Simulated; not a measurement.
Cd2+, 46 electrons, occupied as [Kr] 4d10.

Method: scalar-relativistic Kohn-Sham, r2SCAN, spin-polarised, spherical densities, finite nucleus; meta-GGA in the generalised Kohn-Sham scheme; Fermi nuclear charge, rms radius 4.6087 fm; computed with a radial shooting solver on a logarithmic mesh with Libxc functionals.

Energy parts (Ry):
part                        energy
total                 -11188.69902
kinetic                11642.79041
electron-nucleus      -26989.10723
Hartree                 4466.50175
exchange-correlation    -308.88395

Orbitals (lengths in bohr, moments of r in powers of bohr; <r^-3> diverges for s and p1/2; r(max) is where P^2 peaks; r(90%) holds 90 % of the orbital's charge):
1s: occ. 2; eigenvalue (Ry) -1954.689; <r^4> 4.072e-06; r(90%) 0.0546; r(max) 0.01968
2s: occ. 2; eigenvalue (Ry) -292.4292; <r^4> 0.0007176; r(90%) 0.203; r(max) 0.1112
2p: occ. 6; eigenvalue (Ry) -262.3206; <r^4> 0.0005160; r(90%) 0.187; r(max) 0.08901; <r^-3> 4069
3s: occ. 2; eigenvalue (Ry) -56.05765; <r^4> 0.03272; r(90%) 0.526; r(max) 0.3234
3p: occ. 6; eigenvalue (Ry) -46.10329; <r^4> 0.03498; r(90%) 0.536; r(max) 0.3168; <r^-3> 738.8
3d: occ. 10; eigenvalue (Ry) -30.55947; <r^4> 0.03316; r(90%) 0.528; r(max) 0.2664; <r^-3> 100.7
4s: occ. 2; eigenvalue (Ry) -9.38321; <r^4> 1.167; r(90%) 1.28; r(max) 0.7974
4p: occ. 6; eigenvalue (Ry) -6.45617; <r^4> 1.763; r(90%) 1.42; r(max) 0.8472; <r^-3> 122.5
4d: occ. 10; eigenvalue (Ry) -2.26009; <r^4> 6.518; r(90%) 1.96; r(max) 0.9793; <r^-3> 10.55
5s: occ. 0; eigenvalue (Ry) -1.51031; <r^4> 71.49; r(90%) 3.60; r(max) 2.150
5p: occ. 0; eigenvalue (Ry) -1.00482; <r^4> 170.7; r(90%) 4.48; r(max) 2.624; <r^-3> 10.11

The highest occupied level is 4d at -30.750 eV. For comparison, the ionisation energy in NIST's Atomic Spectra Database is 37.47 eV (measured). In exact Kohn-Sham theory the highest level is minus the ionisation energy, but local and semilocal functionals leave it too shallow, through self-interaction and a potential that decays too fast; potentials with the right tail come closer.

The run behind this took 0.26 s of wall time on one thread (processor not recorded).
